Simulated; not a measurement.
C2H4BFS (`CC1SB1F`), charge 0, multiplicity 1.

Q: Give a relaxed structure at PBE0-D4/def2-TZVP. (Estimate.)

A: the program gave:
Z-matrix (Å, degrees):
```
C
C 1 1.504
H 1 1.095 2 109.3
H 1 1.093 2 111.7 3 -119.2
H 1 1.091 2 111.6 3 119.4
S 2 1.919 1 116.8 3 -167.3
B 2 1.524 1 124.6 3 -97.3
H 2 1.089 1 114.1 3 62.6
F 7 1.309 2 145.8 1 74.8
```
This is one stationary point; other conformers may exist.

Wall times of runs on this molecule (9 atoms): PBE0-D4/def2-TZVP relaxation, 34 s; PBE0-D4/def2-TZVP vibrational analysis, 3.2 min. They ran on 2 threads of Arm Neoverse V1. The hosts were shared, and the program was a development build.
